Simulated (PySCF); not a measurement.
PySCF job for Ge(H)2(Me)(NH2) (CH₇GeN), SMILES [CH3][GeH2][NH2], CAM-B3LYP/def2-TZVPD. Coordinates come from a PBE0-D3(BJ)/def2-SVP optimisation. This is a generated structure with no PubChem entry under its InChIKey; it may be hypothetical. One conformer was computed; it need not be the lowest.

```python
import numpy as np
from pyscf import gto, scf, dft, lo
from pyscf.data import radii
from pyscf.prop.polarizability import rks as pol

mol = gto.M(
    atom='''
    Ge    0.35281139   -0.03692835    0.00000000
    C    -0.66231796    1.63805869   -0.00000000
    N    -0.66929129   -1.56867402    0.00000000
    H     1.23115713   -0.10617663   -1.26540749
    H     1.23115713   -0.10617664    1.26540749
    H    -1.30212387    1.70429690    0.89263402
    H    -1.30212386    1.70429690   -0.89263402
    H     0.02208592    2.50020691    0.00000000
    H    -1.25558505   -1.68118719    0.82314465
    H    -1.25558505   -1.68118720   -0.82314467
    ''',
    basis='def2-TZVPD',
    charge=0,
    spin=0,
    symmetry=True,
    max_memory=1600,
    verbose=4,
)
mf = dft.RKS(mol, xc='cam-b3lyp').density_fit(auxbasis='def2-universal-jkfit')
mf.grids.level = 3
mf.conv_tol = 1e-10
mf.max_cycle = 100
mf.kernel()
mf.analyze()

# [left out here: the lines that compute and print the populations, bond orders and multipoles]
```

It prints:

```
PySCF version 2.14.0

[INPUT] verbose = 4
[INPUT] num. atoms = 10
[INPUT] num. electrons = 52
[INPUT] charge = 0
[INPUT] spin (= nelec alpha-beta = 2S) = 0
[INPUT] symmetry True subgroup None
[INPUT] Mole.unit = angstrom
[INPUT] Symbol           X                Y                Z      unit          X                Y                Z       unit  Magmom
[INPUT]  1 Ge     0.352811390000  -0.036928350000   0.000000000000 AA    0.666716900727  -0.069784467732   0.000000000000 Bohr   0.0
[INPUT]  2 C     -0.662317960000   1.638058690000   0.000000000000 AA   -1.251599551781   3.095482300064   0.000000000000 Bohr   0.0
[INPUT]  3 N     -0.669291290000  -1.568674020000   0.000000000000 AA   -1.264777235657  -2.964364276520   0.000000000000 Bohr   0.0
[INPUT]  4 H      1.231157130000  -0.106176630000  -1.265407490000 AA    2.326549792006  -0.200644751529  -2.391273592073 Bohr   0.0
[INPUT]  5 H      1.231157130000  -0.106176640000   1.265407490000 AA    2.326549792006  -0.200644770427   2.391273592073 Bohr   0.0
[INPUT]  6 H     -1.302123870000   1.704296900000   0.892634020000 AA   -2.460657494559   3.220654375945   1.686833827270 Bohr   0.0
[INPUT]  7 H     -1.302123860000   1.704296900000  -0.892634020000 AA   -2.460657475661   3.220654375945  -1.686833827270 Bohr   0.0
[INPUT]  8 H      0.022085920000   2.500206910000   0.000000000000 AA    0.041736340009   4.724706314645   0.000000000000 Bohr   0.0
[INPUT]  9 H     -1.255585050000  -1.681187190000   0.823144650000 AA   -2.372711870598  -3.176983353227   1.555517949401 Bohr   0.0
[INPUT] 10 H     -1.255585050000  -1.681187200000  -0.823144670000 AA   -2.372711870598  -3.176983372124  -1.555517987195 Bohr   0.0

nuclear repulsion = 208.451672283036
point group symmetry = Cs
symmetry origin: [ 1.45363549e-09 -5.45113307e-09 -7.26817738e-10]
symmetry axis x: [1.00000000e+00 2.49898850e-09 1.22842875e-09]
symmetry axis y: [ 2.49898850e-09 -1.00000000e+00 -6.49597813e-10]
[...]
MO #156 (A' #99), energy= 3.02467293395188 occ= 0
MO #157 (A" #58), energy= 3.0841253627438 occ= 0
MO #158 (A' #100), energy= 3.13237007953236 occ= 0
MO #159 (A" #59), energy= 3.18164146662586 occ= 0
MO #160 (A' #101), energy= 3.2489178880112 occ= 0
MO #161 (A" #60), energy= 3.2845073345217 occ= 0
MO #162 (A' #102), energy= 3.30910853633383 occ= 0
MO #163 (A" #61), energy= 3.39901827621411 occ= 0
MO #164 (A' #103), energy= 3.42147835002453 occ= 0
MO #165 (A" #62), energy= 3.42655925874563 occ= 0
MO #166 (A" #63), energy= 3.45809146134836 occ= 0
MO #167 (A' #104), energy= 3.48993427716335 occ= 0
MO #168 (A" #64), energy= 3.72718666839716 occ= 0
MO #169 (A' #105), energy= 3.73701066037195 occ= 0
MO #170 (A' #106), energy= 3.74845438741928 occ= 0
MO #171 (A' #107), energy= 4.2136330828737 occ= 0
MO #172 (A' #108), energy= 4.25465403760693 occ= 0
MO #173 (A' #109), energy= 4.38586807273031 occ= 0
MO #174 (A" #65), energy= 4.39213410246818 occ= 0
MO #175 (A' #110), energy= 4.40745780891067 occ= 0
MO #176 (A" #66), energy= 4.41893700391605 occ= 0
MO #177 (A" #67), energy= 4.48866166561862 occ= 0
MO #178 (A" #68), energy= 4.55285587592026 occ= 0
MO #179 (A' #111), energy= 4.55307207936406 occ= 0
MO #180 (A' #112), energy= 4.83342238430236 occ= 0
MO #181 (A' #113), energy= 4.89705387667992 occ= 0
MO #182 (A" #69), energy= 4.89752969544562 occ= 0
MO #183 (A' #114), energy= 5.0115928509173 occ= 0
MO #184 (A' #115), energy= 5.04709953180306 occ= 0
MO #185 (A" #70), energy= 5.10618060149429 occ= 0
MO #186 (A' #116), energy= 5.37815150855247 occ= 0
MO #187 (A" #71), energy= 5.47096934333283 occ= 0
MO #188 (A' #117), energy= 5.80635265519953 occ= 0
MO #189 (A' #118), energy= 6.33104102549448 occ= 0
MO #190 (A' #119), energy= 22.363644992487 occ= 0
MO #191 (A' #120), energy= 32.1625920801177 occ= 0
 ** Mulliken pop on meta-lowdin orthogonal AOs  **
 ** Mulliken pop  **
pop of  0 Ge 1s           1.99998
pop of  0 Ge 2s           1.99968
pop of  0 Ge 3s           1.99896
pop of  0 Ge 4s           1.08955
pop of  0 Ge 5s           0.00260
pop of  0 Ge 6s           0.00086
pop of  0 Ge 7s           0.00052
pop of  0 Ge 2px          1.99995
pop of  0 Ge 2py          1.99995
pop of  0 Ge 2pz          1.99995
pop of  0 Ge 3px          1.99978
pop of  0 Ge 3py          1.99976
pop of  0 Ge 3pz          1.99980
pop of  0 Ge 4px          0.73157
pop of  0 Ge 4py          0.62339
pop of  0 Ge 4pz          0.85442
pop of  0 Ge 5px          0.00570
pop of  0 Ge 5py          0.00672
pop of  0 Ge 5pz          0.00561
pop of  0 Ge 6px          0.00014
pop of  0 Ge 6py          0.00012
pop of  0 Ge 6pz          0.00012
pop of  0 Ge 3dxy         1.99900
pop of  0 Ge 3dyz         1.99938
pop of  0 Ge 3dz^2        1.99903
pop of  0 Ge 3dxz         1.99895
pop of  0 Ge 3dx2-y2      1.99937
pop of  0 Ge 4dxy         0.00413
pop of  0 Ge 4dyz         0.00054
pop of  0 Ge 4dz^2        0.00325
pop of  0 Ge 4dxz         0.00441
pop of  0 Ge 4dx2-y2      0.00536
pop of  0 Ge 5dxy         0.00123
pop of  0 Ge 5dyz         0.00010
pop of  0 Ge 5dz^2        0.00084
pop of  0 Ge 5dxz         0.00081
pop of  0 Ge 5dx2-y2      0.00386
pop of  0 Ge 6dxy         0.00012
pop of  0 Ge 6dyz         0.00037
pop of  0 Ge 6dz^2        0.00021
pop of  0 Ge 6dxz         0.00054
pop of  0 Ge 6dx2-y2      0.00065
pop of  0 Ge 7dxy         0.00026
pop of  0 Ge 7dyz         0.00015
pop of  0 Ge 7dz^2        0.00021
pop of  0 Ge 7dxz         0.00009
pop of  0 Ge 7dx2-y2      0.00126
pop of  0 Ge 4f-3         0.00065
pop of  0 Ge 4f-2         0.00006
pop of  0 Ge 4f-1         0.00014
pop of  0 Ge 4f+0         0.00001
pop of  0 Ge 4f+1         0.00086
pop of  0 Ge 4f+2         0.00008
pop of  0 Ge 4f+3         0.00057
pop of  1 C 1s            1.99988
pop of  1 C 2s            1.07802
pop of  1 C 3s            0.00149
pop of  1 C 4s            0.00268
pop of  1 C 5s            0.00037
pop of  1 C 6s            0.00013
pop of  1 C 2px           1.15371
pop of  1 C 2py           1.18486
pop of  1 C 2pz           1.13153
pop of  1 C 3px           0.00150
pop of  1 C 3py           0.00102
pop of  1 C 3pz           0.00111
pop of  1 C 4px           0.00019
pop of  1 C 4py           0.00054
pop of  1 C 4pz           0.00025
pop of  1 C 3dxy          0.00127
pop of  1 C 3dyz          0.00008
pop of  1 C 3dz^2         0.00098
pop of  1 C 3dxz          0.00112
pop of  1 C 3dx2-y2       0.00029
pop of  1 C 4dxy          0.00036
pop of  1 C 4dyz          0.00031
pop of  1 C 4dz^2         0.00021
pop of  1 C 4dxz          0.00041
pop of  1 C 4dx2-y2       0.00045
pop of  1 C 5dxy          0.00010
pop of  1 C 5dyz          0.00022
pop of  1 C 5dz^2         0.00031
pop of  1 C 5dxz          0.00003
pop of  1 C 5dx2-y2       0.00022
pop of  1 C 4f-3          0.00006
pop of  1 C 4f-2          0.00001
pop of  1 C 4f-1          0.00001
pop of  1 C 4f+0          0.00000
pop of  1 C 4f+1          0.00128
pop of  1 C 4f+2          0.00003
pop of  1 C 4f+3          0.00062
pop of  2 N 1s            1.99991
pop of  2 N 2s            1.37209
pop of  2 N 3s            0.00285
pop of  2 N 4s            0.00170
pop of  2 N 5s            0.00030
pop of  2 N 6s            0.00004
pop of  2 N 2px           1.47012
pop of  2 N 2py           1.59943
pop of  2 N 2pz           1.22065
pop of  2 N 3px           0.00688
pop of  2 N 3py           0.01218
pop of  2 N 3pz           0.00119
pop of  2 N 4px           0.00053
pop of  2 N 4py           0.00070
pop of  2 N 4pz           0.00025
pop of  2 N 3dxy          0.00216
pop of  2 N 3dyz          0.00059
pop of  2 N 3dz^2         0.00091
pop of  2 N 3dxz          0.00203
pop of  2 N 3dx2-y2       0.00172
pop of  2 N 4dxy          0.00018
pop of  2 N 4dyz          0.00053
pop of  2 N 4dz^2         0.00014
pop of  2 N 4dxz          0.00021
pop of  2 N 4dx2-y2       0.00028
pop of  2 N 5dxy          0.00027
pop of  2 N 5dyz          0.00020
pop of  2 N 5dz^2         0.00032
pop of  2 N 5dxz          0.00030
pop of  2 N 5dx2-y2       0.00085
pop of  2 N 4f-3          0.00013
pop of  2 N 4f-2          0.00009
pop of  2 N 4f-1          0.00010
pop of  2 N 4f+0          0.00004
pop of  2 N 4f+1          0.00082
pop of  2 N 4f+2          0.00006
pop of  2 N 4f+3          0.00030
pop of  3 H 1s            1.08132
pop of  3 H 2s            0.00218
pop of  3 H 3s            0.00042
pop of  3 H 2px           0.00090
pop of  3 H 2py           0.00036
pop of  3 H 2pz           0.00133
pop of  3 H 3px           0.00076
pop of  3 H 3py           0.00083
pop of  3 H 3pz           0.00062
pop of  4 H 1s            1.08132
pop of  4 H 2s            0.00218
pop of  4 H 3s            0.00042
pop of  4 H 2px           0.00090
pop of  4 H 2py           0.00036
pop of  4 H 2pz           0.00133
pop of  4 H 3px           0.00076
pop of  4 H 3py           0.00083
pop of  4 H 3pz           0.00062
pop of  5 H 1s            0.87410
pop of  5 H 2s            0.00308
pop of  5 H 3s            0.00209
pop of  5 H 2px           0.00041
pop of  5 H 2py           0.00014
pop of  5 H 2pz           0.00049
pop of  5 H 3px           0.00032
pop of  5 H 3py           0.00041
pop of  5 H 3pz           0.00025
pop of  6 H 1s            0.87410
pop of  6 H 2s            0.00308
pop of  6 H 3s            0.00209
pop of  6 H 2px           0.00041
pop of  6 H 2py           0.00014
pop of  6 H 2pz           0.00049
pop of  6 H 3px           0.00032
pop of  6 H 3py           0.00041
pop of  6 H 3pz           0.00025
pop of  7 H 1s            0.86972
pop of  7 H 2s            0.00293
pop of  7 H 3s            0.00209
pop of  7 H 2px           0.00034
pop of  7 H 2py           0.00072
pop of  7 H 2pz           0.00006
pop of  7 H 3px           0.00043
pop of  7 H 3py           0.00026
pop of  7 H 3pz           0.00036
pop of  8 H 1s            0.76685
pop of  8 H 2s            0.00382
pop of  8 H 3s            0.00326
pop of  8 H 2px           0.00247
pop of  8 H 2py           0.00430
pop of  8 H 2pz           0.00066
pop of  8 H 3px           0.00149
pop of  8 H 3py           0.00210
pop of  8 H 3pz           0.00041
pop of  9 H 1s            0.76685
pop of  9 H 2s            0.00382
pop of  9 H 3s            0.00326
pop of  9 H 2px           0.00247
pop of  9 H 2py           0.00430
pop of  9 H 2pz           0.00066
pop of  9 H 3px           0.00149
pop of  9 H 3py           0.00210
pop of  9 H 3pz           0.00041
 [note: PySCF takes these on meta-Lowdin orbitals]
 ** Mulliken atomic charges  **
charge of    0Ge =      0.65436
charge of    1C =     -0.56566
charge of    2N =     -0.70106
charge of    3H =     -0.08874
charge of    4H =     -0.08874
charge of    5H =      0.11872
charge of    6H =      0.11872
charge of    7H =      0.12309
charge of    8H =      0.21465
charge of    9H =      0.21465
Dipole moment(X, Y, Z, Debye): -1.27238,  0.96329, -0.00000
Mulliken charges [ 0.2117 -0.9933 -0.5846  0.0117  0.0117  0.2844  0.2844  0.304   0.235
  0.235 ] spin [0. 0. 0. 0. 0. 0. 0. 0. 0. 0.]
lowdin charges [ 0.7018 -0.3337 -0.2374 -0.0747 -0.0747  0.0104  0.0104  0.0092 -0.0057
 -0.0057] spin [0. 0. 0. 0. 0. 0. 0. 0. 0. 0.]
meta_lowdin charges [ 0.6544 -0.5657 -0.7011 -0.0887 -0.0887  0.1187  0.1187  0.1231  0.2147
  0.2147] spin [0. 0. 0. 0. 0. 0. 0. 0. 0. 0.]
IAO charges [ 0.7992 -0.6995 -0.8242 -0.1145 -0.1145  0.1472  0.1472  0.1514  0.2538
  0.2538] spin [0. 0. 0. 0. 0. 0. 0. 0. 0. 0.]
bond order Ge1-C2: Mayer 0.900, Wiberg (Lowdin) 1.083
bond order Ge1-N3: Mayer 1.004, Wiberg (Lowdin) 1.337
bond order C2-N3: Mayer 0.056, Wiberg (Lowdin) 0.173
bond order Ge1-H4: Mayer 0.982, Wiberg (Lowdin) 0.848
bond order C2-H4: Mayer 0.024, Wiberg (Lowdin) 0.145
bond order N3-H4: Mayer 0.019, Wiberg (Lowdin) 0.134
bond order Ge1-H5: Mayer 0.982, Wiberg (Lowdin) 0.848
bond order C2-H5: Mayer 0.024, Wiberg (Lowdin) 0.145
bond order N3-H5: Mayer 0.019, Wiberg (Lowdin) 0.134
bond order H4-H5: Mayer 0.017, Wiberg (Lowdin) 0.108
bond order Ge1-H6: Mayer 0.020, Wiberg (Lowdin) 0.146
bond order C2-H6: Mayer 0.912, Wiberg (Lowdin) 0.976
bond order Ge1-H7: Mayer 0.020, Wiberg (Lowdin) 0.146
bond order C2-H7: Mayer 0.912, Wiberg (Lowdin) 0.976
bond order H6-H7: Mayer 0.036, Wiberg (Lowdin) 0.131
bond order Ge1-H8: Mayer -0.008, Wiberg (Lowdin) 0.143
bond order C2-H8: Mayer 0.934, Wiberg (Lowdin) 0.975
bond order H6-H8: Mayer 0.035, Wiberg (Lowdin) 0.132
bond order H7-H8: Mayer 0.035, Wiberg (Lowdin) 0.132
bond order Ge1-H9: Mayer 0.010, Wiberg (Lowdin) 0.160
bond order N3-H9: Mayer 0.949, Wiberg (Lowdin) 1.157
bond order Ge1-H10: Mayer 0.010, Wiberg (Lowdin) 0.160
bond order N3-H10: Mayer 0.949, Wiberg (Lowdin) 1.157
bond order H9-H10: Mayer 0.013, Wiberg (Lowdin) 0.139
dipole / D [-1.2724  0.9633 -0.    ] traceless quadrupole (Buckingham) / D A [[ 2.0312  3.5055  0.    ]
 [ 3.5055 -4.1258  0.    ]
 [ 0.      0.      2.0946]]
ESP charges [ 0.8256 -0.9045 -1.03   -0.1395 -0.1395  0.2224  0.2224  0.2133  0.3649
  0.3649]
Isotropic polarizability 54.756577404
Polarizability anisotropy 9.46735969382
 [note: both in bohr^3; PySCF takes this anisotropy from the diagonal elements only, leaving out the xy element of -1.74 bohr^3, so the rotation-invariant anisotropy is larger]
```

The run converged.

Cost: very roughly 120 core-seconds.
